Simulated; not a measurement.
Reactions of CH9NSSi2 (`CS[SiH](N)[SiH3]`).

Computed with an electronic-structure code on PBE0-D4/def2-TZVP structures; ΔE is electronic, products minus reactants. CBS: MP2 limit from def2 TZ/QZ plus the TZ coupled-cluster correction, frozen cores. This one scheme is used for every species. DFT in def2-TZVPP. Triplets are unrestricted, without spin–orbit coupling. For Br outer-core shells are correlated without core-valence functions, which leaves a few kJ/mol of doubt a bond. Scalar relativity is left out up to krypton. One conformer a species, not always the lowest.

```json
{"reaction": "`CS[SiH](N)[SiH3]` + `CC(C)S` → `CSC(C)C` + `N[SiH]([SiH3])S`", "PBE-D4 (kJ/mol)": "-1", "MP2/CBS(def2) (kJ/mol)": "-3", "B2PLYP (kJ/mol)": "-2", "HF/CBS(def2) (kJ/mol)": "-3", "CCSD(T)/CBS(def2) (kJ/mol)": "-2"}
{"reaction": "`CS[SiH](N)[SiH3]` + HBr → `N[SiH]([SiH3])Br` + CH₃SH", "PBE-D4 (kJ/mol)": "-36", "MP2/CBS(def2) (kJ/mol)": "-42", "B2PLYP (kJ/mol)": "-46", "HF/CBS(def2) (kJ/mol)": "-59", "CCSD(T)/CBS(def2) (kJ/mol)": "-42"}
{"reaction": "`CS[SiH](N)[SiH3]` → `[CH2]` (triplet) + `N[SiH]([SiH3])S`", "PBE-D4 (kJ/mol)": "435", "MP2/CBS(def2) (kJ/mol)": "441", "B2PLYP (kJ/mol)": "415", "HF/CBS(def2) (kJ/mol)": "273", "CCSD(T)/CBS(def2) (kJ/mol)": "426"}
{"reaction": "`CS[SiH](N)[SiH3]` + H₂O → `CS[SiH](N)O` + SiH₄", "PBE-D4 (kJ/mol)": "-88", "MP2/CBS(def2) (kJ/mol)": "-112", "B2PLYP (kJ/mol)": "-119", "HF/CBS(def2) (kJ/mol)": "-140", "CCSD(T)/CBS(def2) (kJ/mol)": "-108"}
{"reaction": "`CS[SiH](N)[SiH3]` + NH₃ → `N[SiH](N)[SiH3]` + CH₃SH", "PBE-D4 (kJ/mol)": "22", "MP2/CBS(def2) (kJ/mol)": "19", "B2PLYP (kJ/mol)": "7", "HF/CBS(def2) (kJ/mol)": "-7", "CCSD(T)/CBS(def2) (kJ/mol)": "15"}
{"reaction": "`CS[SiH](N)[SiH3]` + H₂ → `CS[SiH2][SiH3]` + NH₃", "PBE-D4 (kJ/mol)": "31", "MP2/CBS(def2) (kJ/mol)": "40", "B2PLYP (kJ/mol)": "28", "HF/CBS(def2) (kJ/mol)": "14", "CCSD(T)/CBS(def2) (kJ/mol)": "32"}
{"reaction": "`CS[SiH](N)[SiH3]` → `CS[SiH3]` + `N[SiH]`", "PBE-D4 (kJ/mol)": "174", "MP2/CBS(def2) (kJ/mol)": "179", "B2PLYP (kJ/mol)": "153", "HF/CBS(def2) (kJ/mol)": "141", "CCSD(T)/CBS(def2) (kJ/mol)": "167"}
{"reaction": "`CS[SiH](N)[SiH3]` + HCl → `CS[SiH](N)Cl` + SiH₄", "PBE-D4 (kJ/mol)": "-96", "MP2/CBS(def2) (kJ/mol)": "-122", "B2PLYP (kJ/mol)": "-117", "HF/CBS(def2) (kJ/mol)": "-132", "CCSD(T)/CBS(def2) (kJ/mol)": "-112"}
{"reaction": "`CS[SiH](N)[SiH3]` + H–F → `CS[SiH](F)[SiH3]` + NH₃", "PBE-D4 (kJ/mol)": "-78", "MP2/CBS(def2) (kJ/mol)": "-75", "B2PLYP (kJ/mol)": "-89", "HF/CBS(def2) (kJ/mol)": "-99", "CCSD(T)/CBS(def2) (kJ/mol)": "-79"}
```

Largest T1 diagnostic: 0.015, for `N[SiH]`.

Wall-clock times of runs on species here (2 to 15 atoms): PBE-D4/def2-TZVPP single point (21 runs), 0.1 to 3.8 s each on 2 to 4 threads, plus one NVIDIA H100 GPU for one of the runs; PBE0-D4/def2-TZVPP single point (21 runs), 0.05 to 8 s each on 2 to 4 threads, plus one NVIDIA H100 GPU for one of the runs; PBE0-D4/def2-TZVP relaxation (21 runs), 0.15 to 75 s each on 2 to 4 threads, plus one NVIDIA H100 GPU for one of the runs; CCSD(T)/def2-TZVPP single point (21 runs), 0.1 s to 17 min each on 2 to 4 threads, plus one NVIDIA H100 GPU for one of the runs; PBE0-D4/def2-TZVP vibrational analysis (17 runs), 0.15 s to 4.4 min each on 2 to 4 threads. They ran on various AMD EPYC, Arm Neoverse and Intel Xeon processors (where recorded). Some hosts and some GPUs were shared with other jobs. The program was a development build.
